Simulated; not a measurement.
Reaction (redistribution): `[CH3][Al]([CH3])[TeH]` + `BC(C)F` → `CC(F)[TeH]` + `[BH2][Al]([CH3])[CH3]`

Computed with an electronic-structure code on PBE0-D4/def2-TZVP structures; ΔE is electronic, products minus reactants. CCSD(T)/CBS is the MP2 limit (def2-TZVPP, def2-QZVPP) plus CCSD(T) − MP2 in def2-TZVPP, frozen cores. DFT in def2-TZVPP. def2 core potentials past Kr. For Te outer-core shells are correlated without core-valence functions, which leaves a few kJ/mol of doubt a bond.

```
    level  ΔE (kcal/mol)
r2SCAN-D4           49.4
     BLYP           46.0
   r2SCAN           49.4
     PBE0           49.2
```

What does CCSD(T)/CBS give? (An estimate is asked.)

The program gave: +48.6 kcal/mol. The listed levels differ from it by 0.8, -2.6, 0.8, 0.6 kcal/mol.

Largest T1 diagnostic among the species: 0.011.

From PBE to PBE0 (25 % exact exchange), in def2-TZVPP and without D4, ΔE moves by +2.3 kcal/mol. At CCSD(T), def2-SVP lies +1.8 kcal/mol from the extrapolated value and def2-TZVPP −0.5 kcal/mol. In def2-TZVPP, CCSD(T) changes the Hartree–Fock value by −4.2 kcal/mol (the triples alone add −0.5 kcal/mol) and MP2 changes it by −1.6 kcal/mol.

CCSD(T)/CBS has its own doubt, a few kJ/mol and more with outer-core shells, so smaller differences from it don't rank the levels.

Wall times of runs on species here (9 to 12 atoms): PBE0-D4/def2-TZVPP single point (4 runs), 2.1 to 3.3 s each; CCSD(T)/def2-TZVPP single point (4 runs), 63 s to 7.2 min each. They ran on 2 to 4 threads of various AMD EPYC and Arm Neoverse processors. The hosts were shared with other jobs. The program was a development build.
